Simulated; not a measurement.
`C[SiH](S)[SiH2][AlH2]`. Charge 0, multiplicity 1.

Z-matrix (Å, degrees):
```
C
Si 1 1.868
H 1 1.094 2 109.1
H 1 1.092 2 111.3 3 -119.7
H 1 1.092 2 111.0 3 118.7
S 2 2.239 1 108.6 3 175.2
Si 2 2.331 1 126.2 3 -73.3
H 2 1.489 1 110.4 3 68.2
Al 6 2.521 2 84.8 1 156.6
H 6 1.346 2 95.0 1 63.6
H 7 1.496 2 104.9 1 -28.9
H 7 1.490 2 112.4 1 88.4
H 9 1.591 6 103.2 2 -144.1
H 9 1.592 6 100.0 2 89.6
```

List the harmonic frequencies (cm⁻¹, unscaled) at PBE0-D4/def2-TZVP. (An estimate is asked.)

The program gave: 53, 139, 157, 160, 173, 248, 293, 351, 370, 403, 426, 453, 541, 568, 581, 597, 624, 687, 732, 736, 784, 818, 888, 916, 1271, 1441, 1445, 1891, 1900, 2172, 2202, 2213, 2692, 3049, 3134, 3147.

Is this a minimum?

Yes, all 36 modes are real.

Give the ideal-gas thermochemistry at 298.15 K and 1 bar (rigid rotor, harmonic oscillator; point group C1, symmetry number 1).

Zero-point energy 228.8 kJ/mol; H(298) − E = 257.9 kJ/mol; entropy 404.3 J/(mol·K), of which translation 170.2, rotation 120.6, vibration 113.5; G(298) − E = 137.3 kJ/mol. Modes under 100 cm⁻¹ are hindered rotations or soft bends, so the harmonic entropy is rough.

And at 400, 500, 600, 800 and 1000 K?


| T (K) | H − E (kJ/mol) | S (J/mol/K) | G − E (kJ/mol) |
| --- | --- | --- | --- |
| 400 | 275.9 | 456.0 | 93.5 |
| 500 | 296.0 | 500.8 | 45.6 |
| 600 | 317.9 | 540.7 | -6.5 |
| 800 | 366.0 | 609.7 | -121.8 |
| 1000 | 418.3 | 668.0 | -249.7 |

Wall times of runs on this molecule (14 atoms): PBE0-D4/def2-TZVP relaxation, 36 s; PBE0-D4/def2-TZVP vibrational analysis, 4.5 min. They ran on 4 threads of Arm Neoverse V2. The hosts were shared, so the times are rough. The program was a development build.
